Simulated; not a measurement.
The numbers below are computed, except where a source is named.
Ho57+, 10 electrons, occupied as [Ne] (the NIST ground configuration). Level of theory: scalar-relativistic Kohn-Sham, PBE, spin-unpolarised, spherical densities, finite nucleus; Fermi nuclear charge, rms radius 5.2022 fm (a radial shooting solver on a logarithmic mesh with Libxc functionals).

Normalised radial functions P(r) = r R(r), r in bohr:

```
   r/bohr * 1s, o 3s (the largest magnitude, 6.17, reaches the edge; | marks zero, & curves that meet)
 0.001585                             | o      *
 0.001773                             | o       *
 0.001967                             | o        *
   0.0022                             | o         *
 0.002442                             | o          *
 0.002731                             |  o          *
  0.00303                             |  o           *
 0.003362                             |  o            *
 0.003761                             |  o             *
 0.004173                             |  o              *
 0.004668                             |  o               *
 0.005179                             |   o               *
 0.005793                             |   o                 *
 0.006428                             |   o                  *
  0.00719                             |   o                   *
 0.007978                             |   o                    *
 0.008923                             |   o                     *
 0.009901                             |   o                     *
  0.01107                             |   o                      *
  0.01229                             |   o                      *
  0.01363                             |   o                      *
  0.01525                             |  o                       *
  0.01692                             |  o                      *
  0.01893                             | o                      *
    0.021                             | o                     *
  0.02349                             |o                     *
  0.02607                             o                    *
  0.02916                            o|                  *
  0.03235                           o |                *
  0.03618                         o   |             *
  0.04015                        o    |           *
  0.04455                       o     |         *
  0.04983                       o     |       *
  0.05529                      o      |     *
  0.06185                      o      |   *
  0.06862                       o     |  *
  0.07676                        o    | *
  0.08517                         o   |*
  0.09526                           o |*
   0.1057                             *o
   0.1182                             *  o
   0.1312                             *     o
   0.1467                             *       o
   0.1628                             *         o
   0.1807                             *          o
   0.2021                             *          o
   0.2242                             *          o
   0.2508                             *        o
   0.2783                             *       o
   0.3113                             *     o
   0.3454                             *   o
   0.3863                             * o
   0.4286                             *o
   0.4794                             *o
    0.532                             &
    0.595                             &
   0.6603                             &
```

1s: eigenvalue -60135 eV, 0 radial nodes, <r> = 0.0207 bohr, 90 % of the charge inside 0.0375 bohr. 3s (empty): eigenvalue -5675.1 eV, 2 radial nodes at r = 0.0252, 0.103 bohr, <r> = 0.206 bohr, 90 % of the charge inside 0.298 bohr.

Time and hardware: the run behind this needed 0.05 s of wall time on one thread (processor not recorded).
